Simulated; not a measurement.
Reaction (cleavage of the Si–B bond): `CN([SiH3])B[SiH3]` + `O[AsH2]` → `O[AsH][SiH3]` + `BN(C)[SiH3]`

Isolated molecules relaxed with PBE0-D4/def2-TZVP; ΔE leaves out vibrations. CBS: MP2 limit from def2 TZ/QZ plus the TZ coupled-cluster correction, frozen cores. Functionals use def2-TZVPP. B3LYP here is the variant with VWN-RPA as its local correlation; programs differ in this. For As outer-core shells are correlated without core-valence functions, which leaves a few kJ/mol of doubt a bond. Scalar relativity is left out up to krypton. One conformer a species, not always the lowest.

Question: Is it downhill or uphill in electronic energy at CCSD(T)/CBS, and by how much? (An estimate is asked.)

Answer: The calculation gave: Downhill: ΔE = -43.5 kJ/mol.

Question: What do these levels give: PBE0-D4, ωB97X-V, B3LYP, MP2/def2-TZVPP, SCS-MP2/def2-TZVPP, CCSD/def2-TZVPP, CCSD(T)/def2-TZVPP, HF/def2-QZVPP, MP2/def2-QZVPP, SCS-MP2/def2-QZVPP, HF/CBS(def2), MP2/CBS(def2)? (Best estimate.)

Answer: the program gave: PBE0-D4 -41.1, ωB97X-V -41.7, B3LYP -48.3, MP2/def2-TZVPP -46.5, SCS-MP2/def2-TZVPP -45.7, CCSD/def2-TZVPP -42.0, CCSD(T)/def2-TZVPP -40.7, HF/def2-QZVPP -52.0, MP2/def2-QZVPP -47.9, SCS-MP2/def2-QZVPP -46.9, HF/CBS(def2) -51.9, MP2/CBS(def2) -49.2 kJ/mol.

Largest T1 diagnostic among the species: 0.013.

The D4 term adds +3.8 kJ/mol with B3LYP and +2.4 kJ/mol with PBE0; it sums over pairs of atoms, weighted by their polarisabilities, and B3LYP, whose exchange is more repulsive, gets the larger term. In def2-TZVPP, CCSD(T) changes the Hartree–Fock value by +11.4 kJ/mol (the triples alone add +1.3 kJ/mol) and MP2 changes it by +5.7 kJ/mol.

Wall times of runs on species here (5 to 15 atoms): PBE0-D4/def2-TZVPP single point (4 runs), 1.1 to 4.9 s each; MP2/def2-QZVPP single point (4 runs), 6.5 to 41 s each; PBE0-D4/def2-TZVP relaxation (4 runs), 8 to 52 s each; CCSD(T)/def2-TZVPP single point (4 runs), 9 s to 11 min each. They ran on 2 to 4 threads of AMD EPYC 9R45 or Arm Neoverse V1 (where recorded). Some hosts were shared, so the times are rough. The program was a development build.
